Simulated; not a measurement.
Job for B(H)(Me)2(SH2) (C2H9BS), SMILES CBC.S (of its parts, which are bonded in the computed structure), neutral, multiplicity 1, PBE-D3(BJ)/def2-SVP.

Input:
```yaml
crystal:
  periodic: [false, false, false]
  atoms:
    - {symbol: B, position_ang: [0.74621836, 0.37711546, -0.20817763]}
    - {symbol: H, position_ang: [1.70733314, -0.23479504, -0.52549696]}
    - {symbol: C, position_ang: [0.80790042, 1.12847329, 1.20547390]}
    - {symbol: H, position_ang: [1.53473402, 1.93772924, 1.15421360]}
    - {symbol: H, position_ang: [1.12717093, 0.47757710, 2.01879607]}
    - {symbol: H, position_ang: [-0.14068243, 1.57879381, 1.49912723]}
    - {symbol: C, position_ang: [-0.04427358, 1.13260280, -1.38321268]}
    - {symbol: H, position_ang: [0.54149653, 1.99378470, -1.70106924]}
    - {symbol: H, position_ang: [-1.01744360, 1.51951805, -1.07706858]}
    - {symbol: H, position_ang: [-0.19824117, 0.52184747, -2.27417153]}
    - {symbol: S, position_ang: [-0.58289567, -1.32095365, 0.22942153]}
    - {symbol: H, position_ang: [-1.66260099, -0.55510847, 0.39149221]}
    - {symbol: H, position_ang: [-0.87828857, -1.55612225, -1.04924657]}
basis:
  gaussian:
    orbitals: def2-SVP
hamiltonian:
  xc: pbe
  dispersion: d3bj
relax: {f_tol: 0.002, max_steps: 200}
```

Program output:

```
WARN dft: RAYON_NUM_THREADS=1 ignored (pool sized by the plan → 1); use --threads N
Functional definition: PBE
integrals: 0.05 GiB planned
1197 factors; their error is unknown
mean field: 0.29 GiB planned
mean field evaluation 1: about -13702.5643 eV, gradient 7.5e1 eV
mean field evaluation 2: about -13574.6739 eV, gradient 1.8e2 eV
mean field evaluation 4: about -13717.1873 eV, gradient 1.3e1 eV
mean field evaluation 8: about -13717.6410 eV, gradient 1.5e-1 eV
mean field evaluation 16: about -13717.5955 eV, gradient 2.3e-4 eV
mean field -13717.59548917 eV, -504.1123361067 hartree, gradient 4.1e-5 eV, S^2 0.000000; 0 other end points of the search recorded, 0 dependent functions left out
the calculation of the forces begins
reference -13717.59552232 eV, -504.1123373251 hartree; 21, 21 occupied and 84, 84 virtual orbitals, 1197 factors
relax step   1: F+E_penalty+E_count = -13717.87200652 eV  Δ(F+E_penalty+E_count) = +0.000e0 eV  max|allowed force component| = 9.722e-1 eV/Å  Δτ_max = 0.0000 Å  (27 SCF iters, accepted)
these checks for a lower state are left out or cut short: starts, cluster_reference, orbital_swaps, neighbouring_geometries, increment
integrals: 0.05 GiB planned
1197 factors; their error is unknown
mean field: 0.28 GiB planned
mean field -13717.72365662 eV, -504.1170461737 hartree, gradient 8.7e-6 eV, S^2 0.000000; 0 other end points of the search recorded, 0 dependent functions left out
the calculation of the forces begins
reference -13717.72369047 eV, -504.1170474177 hartree; 21, 21 occupied and 84, 84 virtual orbitals, 1197 factors
relax step   2: F+E_penalty+E_count = -13717.99410189 eV  Δ(F+E_penalty+E_count) = -1.221e-1 eV  max|allowed force component| = 4.178e-1 eV/Å  Δτ_max = 0.1822 Å  (27 SCF iters, accepted)
these checks for a lower state are left out or cut short: starts, cluster_reference, orbital_swaps, neighbouring_geometries, increment
integrals: 0.05 GiB planned
1197 factors; their error is unknown
mean field: 0.28 GiB planned
mean field evaluation 32: about -13717.7297 eV, gradient 1.9e-5 eV
mean field -13717.72974122 eV, -504.1172697788 hartree, gradient 1.9e-5 eV, S^2 0.000000; 0 other end points of the search recorded, 0 dependent functions left out
the calculation of the forces begins
reference -13717.72977498 eV, -504.1172710192 hartree; 21, 21 occupied and 84, 84 virtual orbitals, 1197 factors
relax step   3: F+E_penalty+E_count = -13718.00014521 eV  Δ(F+E_penalty+E_count) = -6.043e-3 eV  max|allowed force component| = 2.863e-1 eV/Å  Δτ_max = 0.0645 Å  (27 SCF iters, accepted)
these checks for a lower state are left out or cut short: starts, cluster_reference, orbital_swaps, neighbouring_geometries, increment
integrals: 0.05 GiB planned
1197 factors; their error is unknown
mean field: 0.28 GiB planned
mean field -13717.73859433 eV, -504.1175951245 hartree, gradient 1.9e-5 eV, S^2 0.000000; 0 other end points of the search recorded, 0 dependent functions left out
the calculation of the forces begins
reference -13717.73862806 eV, -504.1175963642 hartree; 21, 21 occupied and 84, 84 virtual orbitals, 1197 factors
relax step   4: F+E_penalty+E_count = -13718.00898968 eV  Δ(F+E_penalty+E_count) = -8.844e-3 eV  max|allowed force component| = 1.187e-1 eV/Å  Δτ_max = 0.0394 Å  (28 SCF iters, accepted)
these checks for a lower state are left out or cut short: starts, cluster_reference, orbital_swaps, neighbouring_geometries, increment
integrals: 0.05 GiB planned
1197 factors; their error is unknown
mean field: 0.29 GiB planned
mean field -13717.74036149 eV, -504.1176600664 hartree, gradient 1.8e-5 eV, S^2 0.000000; 0 other end points of the search recorded, 0 dependent functions left out
the calculation of the forces begins
reference -13717.74039511 eV, -504.1176613019 hartree; 21, 21 occupied and 84, 84 virtual orbitals, 1197 factors
relax step   5: F+E_penalty+E_count = -13718.01147208 eV  Δ(F+E_penalty+E_count) = -2.482e-3 eV  max|allowed force component| = 1.082e-1 eV/Å  Δτ_max = 0.0186 Å  (28 SCF iters, accepted)
these checks for a lower state are left out or cut short: starts, cluster_reference, orbital_swaps, neighbouring_geometries, increment
integrals: 0.05 GiB planned
1197 factors; their error is unknown
mean field: 0.29 GiB planned
mean field -13717.61510338 eV, -504.1130569156 hartree, gradient 5.0e-6 eV, S^2 0.000000; 0 other end points of the search recorded, 0 dependent functions left out
the calculation of the forces begins
reference -13717.61513721 eV, -504.1130581591 hartree; 21, 21 occupied and 84, 84 virtual orbitals, 1197 factors
relax step   6: F+E_penalty+E_count = -13717.88530895 eV  Δ(F+E_penalty+E_count) = +1.262e-1 eV  max|allowed force component| = 1.228e0 eV/Å  Δτ_max = 0.0861 Å  (27 SCF iters, rejected (line search))
these checks for a lower state are left out or cut short: starts, cluster_reference, orbital_swaps, neighbouring_geometries, increment
integrals: 0.05 GiB planned
1197 factors; their error is unknown
mean field: 0.29 GiB planned
mean field -13717.74080777 eV, -504.1176764670 hartree, gradient 1.8e-5 eV, S^2 0.000000; 0 other end points of the search recorded, 0 dependent functions left out
the calculation of the forces begins
reference -13717.74084133 eV, -504.1176777001 hartree; 21, 21 occupied and 84, 84 virtual orbitals, 1197 factors
relax step   7: F+E_penalty+E_count = -13718.01224878 eV  Δ(F+E_penalty+E_count) = -7.767e-4 eV  max|allowed force component| = 5.021e-2 eV/Å  Δτ_max = 0.0236 Å  (27 SCF iters, accepted)
these checks for a lower state are left out or cut short: starts, cluster_reference, orbital_swaps, neighbouring_geometries, increment
integrals: 0.05 GiB planned
1197 factors; their error is unknown
mean field: 0.29 GiB planned
mean field evaluation 64: about -13717.7415 eV, gradient 4.1e-5 eV
mean field -13717.74146828 eV, -504.1177007403 hartree, gradient 1.9e-5 eV, S^2 0.000000; 0 other end points of the search recorded, 0 dependent functions left out
the calculation of the forces begins
reference -13717.74150186 eV, -504.1177019742 hartree; 21, 21 occupied and 84, 84 virtual orbitals, 1197 factors
relax step   8: F+E_penalty+E_count = -13718.01268824 eV  Δ(F+E_penalty+E_count) = -4.395e-4 eV  max|allowed force component| = 1.414e-2 eV/Å  Δτ_max = 0.0197 Å  (28 SCF iters, accepted)
these checks for a lower state are left out or cut short: starts, cluster_reference, orbital_swaps, neighbouring_geometries, increment
integrals: 0.05 GiB planned
1197 factors; their error is unknown
mean field: 0.29 GiB planned
mean field -13717.74151733 eV, -504.1177025426 hartree, gradient 1.2e-5 eV, S^2 0.000000; 0 other end points of the search recorded, 0 dependent functions left out
the calculation of the forces begins
reference -13717.74155090 eV, -504.1177037765 hartree; 21, 21 occupied and 84, 84 virtual orbitals, 1197 factors
relax step   9: F+E_penalty+E_count = -13718.01270682 eV  Δ(F+E_penalty+E_count) = -1.857e-5 eV  max|allowed force component| = 1.284e-2 eV/Å  Δτ_max = 0.0036 Å  (22 SCF iters, accepted)
these checks for a lower state are left out or cut short: starts, cluster_reference, orbital_swaps, neighbouring_geometries, increment
integrals: 0.05 GiB planned
1197 factors; their error is unknown
mean field: 0.29 GiB planned
mean field -13717.74154770 eV, -504.1177036589 hartree, gradient 1.2e-5 eV, S^2 0.000000; 0 other end points of the search recorded, 0 dependent functions left out
the calculation of the forces begins
reference -13717.74158128 eV, -504.1177048929 hartree; 21, 21 occupied and 84, 84 virtual orbitals, 1197 factors
relax step  10: F+E_penalty+E_count = -13718.01272353 eV  Δ(F+E_penalty+E_count) = -1.672e-5 eV  max|allowed force component| = 2.434e-3 eV/Å  Δτ_max = 0.0011 Å  (21 SCF iters, accepted)
these checks for a lower state are left out or cut short: starts, cluster_reference, orbital_swaps, neighbouring_geometries, increment
integrals: 0.05 GiB planned
1197 factors; their error is unknown
mean field: 0.29 GiB planned
mean field -13717.74156284 eV, -504.1177042150 hartree, gradient 6.7e-5 eV, S^2 0.000000; 0 other end points of the search recorded, 0 dependent functions left out
the calculation of the forces begins
reference -13717.74159642 eV, -504.1177054491 hartree; 21, 21 occupied and 84, 84 virtual orbitals, 1197 factors
relax step  11: F+E_penalty+E_count = -13718.01272447 eV  Δ(F+E_penalty+E_count) = -9.403e-7 eV  max|allowed force component| = 4.650e-4 eV/Å  Δτ_max = 0.0007 Å  (18 SCF iters, accepted)
integrals: 0.05 GiB planned
1197 factors; their error is unknown
mean field: 0.29 GiB planned
mean field evaluation 96: about -13717.7416 eV, gradient 3.4e-2 eV
mean field -13717.74156284 eV, -504.1177042150 hartree, gradient 6.7e-5 eV, S^2 0.000000; 1 other end points of the search recorded, 0 dependent functions left out
the calculation of the forces begins
reference -13717.74159642 eV, -504.1177054491 hartree; 21, 21 occupied and 84, 84 virtual orbitals, 1197 factors
Total energy: -13718.01275805 eV, -504.1276704555 hartree
Atom 0 at     0.674584     0.379321    -0.203662 Å, force     0.000347     0.000055    -0.000126 eV/Å
Atom 1 at     1.659571    -0.296724    -0.523399 Å, force    -0.000404     0.000105     0.000149 eV/Å
Atom 2 at     0.806661     1.125608     1.218070 Å, force    -0.000325    -0.000195    -0.000140 eV/Å
Atom 3 at     1.534597     1.956883     1.088697 Å, force     0.000073    -0.000012    -0.000079 eV/Å
Atom 4 at     1.201323     0.495954     2.043198 Å, force     0.000029     0.000027    -0.000060 eV/Å
Atom 5 at    -0.139087     1.597488     1.566295 Å, force     0.000212     0.000076     0.000115 eV/Å
Atom 6 at    -0.034578     1.180757    -1.402136 Å, force    -0.000012    -0.000465     0.000291 eV/Å
Atom 7 at     0.623818     2.031061    -1.688383 Å, force     0.000072     0.000170     0.000042 eV/Å
Atom 8 at    -1.011710     1.630613    -1.115810 Å, force    -0.000056     0.000121    -0.000106 eV/Å
Atom 9 at    -0.189754     0.586302    -2.328285 Å, force     0.000011     0.000006    -0.000062 eV/Å
Atom 10 at    -0.548404    -1.273642     0.245311 Å, force     0.000249     0.000327     0.000303 eV/Å
Atom 11 at    -1.780810    -0.695720     0.388807 Å, force    -0.000209    -0.000183    -0.000031 eV/Å
Atom 12 at    -0.855784    -1.717440    -1.008622 Å, force     0.000013    -0.000031    -0.000296 eV/Å
Dipole moment:    -0.558419    -0.392415    -0.034504 e Å
```

The calculation finished and met its thresholds.
